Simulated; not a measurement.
`C[SiH2]B(F)F` + `[SiH3][SiH2]O[SiH2]S` → `C[SiH2]B(F)S` + `F[SiH2]O[SiH2][SiH3]`  (redistribution)

Calculated with an electronic-structure code (gas phase, PBE0-D4/def2-TZVP geometries, no zero-point term in ΔE). CCSD(T)/CBS adds triple-zeta CCSD(T) − MP2 to the extrapolated MP2 energy (def2 sets, frozen cores). Functionals use def2-TZVPP. Each species was taken in one conformer, which may not be the lowest.

`C[SiH2]B(F)F`:

```xyz
10

C     0.682   -1.300   -0.317
Si   -0.725   -0.100   -0.032
B    -0.053    1.764    0.438
F     1.235    2.049    0.523
F    -0.882    2.765    0.676
H     1.304   -1.386    0.577
H     1.318   -0.962   -1.137
H     0.303   -2.293   -0.566
H    -1.581    0.020   -1.246
H    -1.601   -0.559    1.083
```

`[SiH3][SiH2]O[SiH2]S`:

```xyz
13

Si    0.416   -0.339    2.175
Si   -1.064   -0.848    0.428
O    -1.067    0.324   -0.733
Si   -0.002    1.211   -1.594
S     1.743    0.107   -2.124
H     0.023    0.934    2.839
H     0.380   -1.434    3.182
H     1.806   -0.198    1.664
H    -0.697   -2.154   -0.184
H    -2.455   -0.950    0.943
H    -0.710    1.688   -2.801
H     0.519    2.334   -0.778
H     1.108   -0.674   -3.016
```

`C[SiH2]B(F)S`:

Z-matrix (Å, degrees):
```
C
Si 1 1.876
H 1 1.093 2 111.1
H 1 1.093 2 111.1 3 -120.8
H 1 1.092 2 110.7 3 119.6
B 2 2.031 1 112.4 3 60.4
H 2 1.491 1 110.0 3 -60.6
H 2 1.491 1 110.0 3 -178.5
S 6 1.804 2 124.5 1 -0.0
F 6 1.330 2 120.2 1 180.0
H 9 1.342 6 95.8 2 -0.0
```

`F[SiH2]O[SiH2][SiH3]`:

```xyz
12

F    -2.677   -1.296   -0.420
Si   -1.293   -1.753    0.223
O    -0.067   -1.172   -0.656
Si    0.825    0.154   -1.059
Si    0.805    1.748    0.663
H    -1.245   -3.227    0.190
H    -1.250   -1.197    1.596
H     0.275    0.743   -2.309
H     2.213   -0.303   -1.327
H     1.395    1.187    1.908
H     1.606    2.929    0.240
H    -0.587    2.187    0.951
```

```tsv
level	ΔE (eV)
B2PLYP	-0.09
HF/def2-TZVPP	-0.05
MP2/def2-QZVPP	-0.11
CCSD/CBS(def2)	-0.09
```

Question: What does CCSD(T)/CBS give? (Best estimate.)

Answer: the program gave: -0.10 eV. The listed levels differ from it by 0.01, 0.05, -0.01, 0.01 eV.

Largest T1 diagnostic among the species: 0.013.

CCSD(T)/CBS has its own doubt, a few kJ/mol and more with outer-core shells, so smaller differences from it don't rank the levels.

Wall-clock times of runs on species here (10 to 13 atoms): PBE0-D4/def2-TZVPP single point (4 runs), 1.9 to 6 s each; MP2/def2-QZVPP single point (4 runs), 12 to 39 s each; PBE0-D4/def2-TZVP relaxation (4 runs), 34 to 73 s each; CCSD(T)/def2-TZVPP single point (4 runs), 85 s to 16 min each; PBE0-D4/def2-TZVP vibrational analysis, 2.4 min. They ran on 4 threads of various Arm Neoverse and Intel Xeon processors. The hosts were shared, so the times are rough. The program was a development build.
